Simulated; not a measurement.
Cd, configuration [Kr] 4d9 5s2 5p1 (not the ground configuration).

Method: Dirac Kohn-Sham, LDA (Slater exchange, Perdew-Zunger correlation), spin-unpolarised, spherical densities, point nucleus; open shells are shared between the two j in proportion to 2j + 1; computed with a radial shooting solver on a logarithmic mesh with Libxc functionals.

Energy parts (eV):
total: -152125.969
kinetic: 159486.450
electron-nucleus: -368942.043
Hartree: 61390.448
exchange-correlation: -4060.824

Orbitals (lengths in bohr, moments of r in powers of bohr; <r^-3> diverges for s and p1/2):
1s1/2: occ. 2; eigenvalue (eV) -26484.10; <r^2> 0.001252; <r> 0.03042; small-component weight 3.09e-02
2s1/2: occ. 2; eigenvalue (eV) -3937.833; <r^2> 0.02041; <r> 0.1314; small-component weight 6.50e-03
2p1/2: occ. 2; eigenvalue (eV) -3668.510; <r^2> 0.01521; <r> 0.1113; small-component weight 6.52e-03
2p3/2: occ. 4; eigenvalue (eV) -3476.340; <r^-3> 3747; <r^2> 0.01653; <r> 0.1164; small-component weight 6.25e-03
3s1/2: occ. 2; eigenvalue (eV) -739.1192; <r^2> 0.1473; <r> 0.3587; small-component weight 1.84e-03
3p1/2: occ. 2; eigenvalue (eV) -631.0652; <r^2> 0.1423; <r> 0.3498; small-component weight 1.79e-03
3p3/2: occ. 4; eigenvalue (eV) -596.7394; <r^-3> 680.9; <r^2> 0.1513; <r> 0.3609; small-component weight 1.72e-03
3d3/2: occ. 4; eigenvalue (eV) -404.7999; <r^-3> 105.6; <r^2> 0.1320; <r> 0.3328; small-component weight 1.60e-03
3d5/2: occ. 6; eigenvalue (eV) -397.8158; <r^-3> 99.08; <r^2> 0.1346; <r> 0.3364; small-component weight 1.58e-03
4s1/2: occ. 2; eigenvalue (eV) -112.2306; <r^2> 0.8689; <r> 0.8755; small-component weight 4.85e-04
4p1/2: occ. 2; eigenvalue (eV) -77.3371; <r^2> 0.9968; <r> 0.9329; small-component weight 4.27e-04
4p3/2: occ. 4; eigenvalue (eV) -71.3614; <r^-3> 118.4; <r^2> 1.064; <r> 0.9636; small-component weight 4.05e-04
4d3/2: occ. 3.6; eigenvalue (eV) -17.7955; <r^-3> 11.67; <r^2> 1.813; <r> 1.228; small-component weight 2.59e-04
4d5/2: occ. 5.4; eigenvalue (eV) -17.0441; <r^-3> 10.81; <r^2> 1.867; <r> 1.245; small-component weight 2.53e-04
5s1/2: occ. 2; eigenvalue (eV) -8.2594; <r^2> 8.095; <r> 2.655; small-component weight 5.70e-05
5p1/2: occ. 0.333333; eigenvalue (eV) -2.9106; <r^2> 15.37; <r> 3.610; small-component weight 2.97e-05
5p3/2: occ. 0.666667; eigenvalue (eV) -2.6123; <r^-3> 5.799; <r^2> 16.88; <r> 3.783; small-component weight 2.69e-05
6s1/2: occ. 0; eigenvalue (eV) -0.3565; <r^2> 104.6; <r> 9.447; small-component weight 5.00e-06

The highest occupied level is 5p3/2 at -2.612 eV. The density falls to 0.001 e/bohr^3 at r = 4.67 bohr. Summed over all electrons, <r^2> = 59.83 bohr^2, which gives a Langevin (diamagnetic) susceptibility term of -47.4 x 10^-6 cm^3/mol.

Run time: the run behind this took 0.16 s of wall time on one thread of Arm Neoverse V2. The host was shared with other jobs, which can slow a run.
